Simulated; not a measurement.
Reactions of C2H6GeSi, SMILES `[SiH3][C]1=[CH][GeH2]1`.

Gas-phase electronic energies from the program, PBE0-D4/def2-TZVP geometries. CCSD(T)/CBS is the MP2 limit (def2-TZVPP, def2-QZVPP) plus CCSD(T) − MP2 in def2-TZVPP, frozen cores. This one scheme is used for every species. For As, Br, Ge outer-core shells are correlated without core-valence functions, which leaves a few kJ/mol of doubt a bond. Scalar relativity is left out up to krypton. One conformer a species, not always the lowest.

Order these by ΔE at CCSD(T)/CBS, lowest first. (Estimate.)
A. `[SiH3][C]1=[CH][GeH2]1` + HCl → `Cl[C]1=[CH][GeH2]1` + SiH₄
B. `[SiH3][C]1=[CH][GeH2]1` + H–F → `F[SiH3]` + `[CH]1=[CH][GeH2]1`
C. `[SiH3][C]1=[CH][GeH2]1` + `CO[SiH](O)Br` → `CO[SiH](Br)O[SiH3]` + `[CH]1=[CH][GeH2]1`
D. `[SiH3][C]1=[CH][GeH2]1` + `COB(C)O` → `COB(C)O[SiH3]` + `[CH]1=[CH][GeH2]1`
E. `[SiH3][C]1=[CH][GeH2]1` + `[SiH3]C[AsH2]` → `[SiH3]C[AsH][SiH3]` + `[CH]1=[CH][GeH2]1`

B (-100.5 kJ/mol), C (-79.3 kJ/mol), D (-63.1 kJ/mol), E (-2.2 kJ/mol), A (+75.6 kJ/mol).

Largest T1 diagnostic: 0.013, for `[SiH3][C]1=[CH][GeH2]1`.

Wall times of runs on species here: PBE0-D4/def2-TZVP vibrational analysis (8 runs), 1.2 s to 3.5 min each. They ran on 2 to 4 threads of Arm Neoverse V1 or Intel Xeon 6975P-C (where recorded). Some shared hosts; development build.
